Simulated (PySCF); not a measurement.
Structure problem from calculated spectra and properties.

Elements present: B, C, H and N. Monoisotopic mass: 71.0906 u.

* NMR, other nuclei: isotropic shieldings of nuclei other than C and H, by class: 117 (1 B), 216 (1 N) ppm [GIAO PBE0/pcSseg-1]
* UV, strongest line: among the 10 lowest singlet transitions: S2 at 6.88 eV (180 nm, f = 0.290) [TDDFT CAM-B3LYP/def2-SVPD]
* Rotational structure: rotational constants A, B, C: 12.472, 2.503, 2.174 GHz [PBE0-D3(BJ)/def2-SVP]
* 13C NMR: chemical shifts (computed TMS as zero) by class: 166.0 (1 C), 112.5 (1 C), 33.1 (1 C) ppm [GIAO PBE0/pcSseg-1]
* UV, first state: lowest singlet excitation: 5.80 eV (214 nm, f = 0.006) [TDDFT CAM-B3LYP/def2-SVPD]
* Triplet: lowest triplet excitation (Tamm–Dancoff): 4.35 eV [TDA CAM-B3LYP/def2-SVPD]

The electronic properties come from PySCF, for the isolated species, density fitting. Levels stand in brackets. One conformer (not necessarily the lowest) at the PBE0-D3(BJ)/def2-SVP geometry, without solvent, vibrations or thermal averaging. NMR classes are plain means over equivalent atoms (diastereotopic ones count apart unless rotation or inversion swaps them), as if these changed places fast.

Task: Which formula fits the mass and the elements?

Result: C3H10BN (calculated 71.0906). No other formula that holds each of these elements comes within 0.0003 u with a fitting electron parity and a possible valence count.

Task: Give a SMILES that accounts for the data.

Result: Numbering: `[CH2:1]=[CH:2][BH2-:3][NH2+:4][CH3:5]`. 3 carbons fall into 3 classes; from least to most shielded: alkene CH carbon [C2] (166.0 ppm), terminal =CH2 carbon [C1] (112.5 ppm), N-methyl carbon [C5] (33.1 ppm). The other shieldings belong to: 117 ppm, four-coordinate boron [B3]; 216 ppm, nitrogen bonded to B, C and 2 H [N4]. The optimised geometry has point group Cs and is an asymmetric top. Structure: `C=C[BH2-][NH2+]C`. Computed isomers that give other values at the same levels: `CNB(C)C` (rotational constant A: 7.122 GHz; this holds for the one conformer computed); `CCB(C)N` (13C chemical shifts (computed TMS as zero) by class: 16.8 (1 C), 9.3 (1 C), 2.7 (1 C) ppm); `CCCBN` (13C chemical shifts (computed TMS as zero) by class: 25.4 (1 C), 19.1 (1 C), 18.9 (1 C) ppm). The assignments are read from this structure; whether some other isomer fits the data as well wasn't checked.

The values belong to the conformer `[CH2:1]=[CH:2][BH2-:3][NH2+:4][CH3:5]`: C1–C2–B3–N4 0°, C2–B3–N4–C5 179°.

Wall-clock times with 15 atoms in the input: PBE0/pcSseg-1 NMR shielding (3 runs), 8.8 to 21 s each; TDDFT CAM-B3LYP/def2-SVPD, 33 s; PBE0-D3(BJ)/def2-SVP geometry optimisation (2 runs), 33 to 87 s each. They ran on one thread of Arm Neoverse N1 or Arm Neoverse V2. This isn't a like-for-like benchmark. The hosts were shared with other jobs, which can slow a run.
